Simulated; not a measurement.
The same ligand exchange along the group B, Ga, In.

Gas-phase electronic energies from the program, PBE0-D4/def2-TZVP geometries. CCSD(T)/CBS adds triple-zeta CCSD(T) − MP2 to the extrapolated MP2 energy (def2 sets, frozen cores). This one scheme is used for every species. Elements past krypton have def2 core potentials. For Ga, In outer-core shells are correlated without core-valence functions, which leaves a few kJ/mol of doubt a bond. Scalar relativity is left out up to krypton. Each species was taken in one conformer, which may not be the lowest.

(1) Order these by ΔE at CCSD(T)/CBS, lowest first. (Best estimate.)
A. `C[O][In]([SH])[O]C` + CH₃OH → `C[O][In]([O]C)[O]C` + H₂S
B. `C[O][Ga]([SH])[O]C` + CH₃OH → `C[O][Ga]([O]C)[O]C` + H₂S
C. `COB(S)OC` + CH₃OH → trimethyl borate + H₂S

Largest T1 diagnostic: 0.017, for `C[O][In]([O]C)[O]C`.

Results:

(1) C (-15.1 kcal/mol), B (+10.0 kcal/mol), A (+17.8 kcal/mol).

Wall times of runs on species here: PBE0-D4/def2-TZVP vibrational analysis (6 runs), 2.9 s to 3.6 min each. They ran on 2 threads of AMD EPYC 7R13 (where recorded), plus one NVIDIA H100 GPU for 4 of the runs. Some shared hosts and GPUs; development build.
